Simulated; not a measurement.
Reaction (cleavage of the Si–Al bond): `[AlH2][S][AlH][SiH3]` + H₂Se → `[SiH3][SeH]` + `[AlH2][S][AlH2]`

Isolated molecules relaxed with PBE0-D4/def2-TZVP; ΔE leaves out vibrations. CBS: MP2 limit from def2 TZ/QZ plus the TZ coupled-cluster correction, frozen cores. DFT in def2-TZVPP. HSE06 is defined as in plane-wave codes. For Se outer-core shells are correlated without core-valence functions, which leaves a few kJ/mol of doubt a bond. Scalar relativity is left out up to krypton. Each species was taken in one conformer, which may not be the lowest. Close contacts that the SMILES don't draw, and that count in the energies: H···Al 2.01 Å in `[AlH2][S][AlH][SiH3]`.

(1) Is it downhill or uphill in electronic energy at CCSD(T)/CBS, and by how much? (Best estimate.)

(2) What do these levels give: PBE-D4, HSE06-D4, PBE, r2SCANh, HF/def2-TZVPP, MP2/def2-TZVPP? (Estimate.)

(3) What do rigid-rotor, harmonic-oscillator terms from PBE0-D4/def2-TZVP frequencies (298.15 K, 1 bar) make of the CCSD(T)/CBS value? (Best estimate.)

Largest T1 diagnostic among the species: 0.013.

Answers

(1) The program gave: Downhill: ΔE = -46.2 kJ/mol.

(2) Computed: PBE-D4 -25.2, HSE06-D4 -31.1, PBE -30.2, r2SCANh -39.1, HF/def2-TZVPP -80.3, MP2/def2-TZVPP -52.8 kJ/mol.

(3) The calculation gave: ΔZPE = -0.2 kJ/mol, ΔH = -47.1 kJ/mol, ΔS = 22 J/(mol·K), ΔG = -53.6 kJ/mol.

At CCSD(T), def2-SVP lies +3.9 kJ/mol from the extrapolated value and def2-TZVPP +3.5 kJ/mol. From r2SCAN to r2SCAN0 (25 % exact exchange), in def2-TZVPP and without D4, ΔE moves by −3.9 kJ/mol.

Wall times of runs on species here (3 to 10 atoms): CCSD(T)/def2-SVP single point (4 runs), 0.51 to 4.2 s each; PBE0-D4/def2-TZVPP single point (4 runs), 0.56 to 8.5 s each; PBE0-D4/def2-TZVP relaxation (4 runs), 3.7 s to 2.3 min each; PBE0-D4/def2-TZVP vibrational analysis (4 runs), 4.5 s to 4.4 min each. They ran on 2 threads of various AMD EPYC and Arm Neoverse processors (where recorded). Some hosts were shared with other jobs. The program was a development build.
